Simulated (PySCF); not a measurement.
**Nonlinear optical response: SMILES C1([SiH3])=C\C=C/C=C\C=C/1, C8H10Si**

Molfile (atoms numbered from 1):
```
C8H10Si
     RDKit          3D

 19 19  0  0  0  0  0  0  0  0999 V2000
    2.7672   -0.4820   -0.5015 Si  0  0  0  0  0  4  0  0  0  0  0  0
    1.0760   -0.0062    0.1706 C   0  0  0  0  0  0  0  0  0  0  0  0
    0.5942    1.2306   -0.0657 C   0  0  0  0  0  0  0  0  0  0  0  0
   -0.6829    1.7881    0.3978 C   0  0  0  0  0  0  0  0  0  0  0  0
   -1.9048    1.2799    0.1687 C   0  0  0  0  0  0  0  0  0  0  0  0
   -2.2302    0.0475   -0.5584 C   0  0  0  0  0  0  0  0  0  0  0  0
   -1.7586   -1.1851   -0.3084 C   0  0  0  0  0  0  0  0  0  0  0  0
   -0.8225   -1.5588    0.7573 C   0  0  0  0  0  0  0  0  0  0  0  0
    0.3879   -1.0265    0.9860 C   0  0  0  0  0  0  0  0  0  0  0  0
    3.6775   -0.8770    0.6200 H   0  0  0  0  0  0  0  0  0  0  0  0
    3.3570    0.6817   -1.2305 H   0  0  0  0  0  0  0  0  0  0  0  0
    2.6651   -1.6515   -1.4277 H   0  0  0  0  0  0  0  0  0  0  0  0
    1.2242    1.9359   -0.6255 H   0  0  0  0  0  0  0  0  0  0  0  0
   -0.6226    2.7694    0.8848 H   0  0  0  0  0  0  0  0  0  0  0  0
   -2.7680    1.8783    0.4868 H   0  0  0  0  0  0  0  0  0  0  0  0
   -3.0025    0.1483   -1.3313 H   0  0  0  0  0  0  0  0  0  0  0  0
   -2.1750   -2.0156   -0.8920 H   0  0  0  0  0  0  0  0  0  0  0  0
   -1.1397   -2.3937    1.3950 H   0  0  0  0  0  0  0  0  0  0  0  0
    0.9809   -1.4553    1.8046 H   0  0  0  0  0  0  0  0  0  0  0  0
  1  2  1  0
  2  3  2  0
  3  4  1  0
  4  5  2  0
  5  6  1  0
  6  7  2  0
  7  8  1  0
  8  9  2  0
  9  2  1  0
  1 10  1  0
  1 11  1  0
  1 12  1  0
  3 13  1  0
  4 14  1  0
  5 15  1  0
  6 16  1  0
  7 17  1  0
  8 18  1  0
  9 19  1  0
M  END
```

The calculation used PySCF 2.14.0, quadratic response CAM-B3LYP/aug-cc-pVDZ first hyperpolarisability, Taylor convention, gas phase. Geometry: PBE0-D3(BJ)/def2-SVP.

Question: Give β for the processes computed.

Answer: In 10⁻³⁰ esu, Taylor convention; the vector part is βᵢ = ⅓ Σⱼ (βᵢⱼⱼ + βⱼᵢⱼ + βⱼⱼᵢ); β∥ is 3/5 of the vector part along the dipole, the dipole points from − to +:
| process | λ (nm) | β vector norm | β∥ | β HRS | depolarisation ratio |
| --- | --- | --- | --- | --- | --- |
| static β(0;0,0) | ∞ | 1.66 | 0.99 | 0.71 | 4.46 |
| second harmonic β(−2ω;ω,ω) | 1907 | 1.74 | 1.04 | 0.75 | 4.39 |
| Pockels β(−ω;ω,0) | 1907 | 1.69 | 1.01 | – | – |
| second harmonic β(−2ω;ω,ω) | 1064 | 1.92 | 1.15 | 0.84 | 4.23 |
| Pockels β(−ω;ω,0) | 1064 | 1.74 | 1.04 | – | – |

Question: Which lowest excitations, dipole and polarisabilities go with it?

Answer: S1 3.76 eV (f = 0.001); S2 5.36 eV (f = 0.002); S3 5.54 eV (f = 0.002); dipole 0.85 D; isotropic α 124.1 au static, 124.6 au at 1907 nm, 125.7 au at 1064 nm, 126.2 au at 953.5 nm, 131.3 au at 532 nm.

Run time: the PySCF run behind this (19 atoms in its input) took 2.2 min (wall time) on one thread of Intel Xeon Platinum 8488C, with a peak memory of 1.3 GiB. The host was shared with other jobs, which can slow a run.
